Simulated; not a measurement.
Input:

Input:
```yaml
crystal:
  periodic: [false, false, false]
  atoms:
    - {symbol: Sc, position_ang: [-0.30994329, 0.07106844, 0.42106332]}
    - {symbol: F, position_ang: [-1.47632638, -1.06257391, -0.25697906]}
    - {symbol: F, position_ang: [0.63434471, 1.20892081, -0.83371197]}
    - {symbol: F, position_ang: [1.56518269, -0.31217326, 0.10820995]}
basis:
  gaussian:
    orbitals: def2-TZVPP
hamiltonian:
  xc: pbe
total_charge: 1
magnetization: {spin_polarized: true, initial_magnetization: 1}
correlation: {method: rpa, electrons: outside_noble_gas}
```

Question: Predict the final energy.

Answer: -1059.19645 Eh (RPA@PBE/def2-TZVPP). The basis has 157 functions.
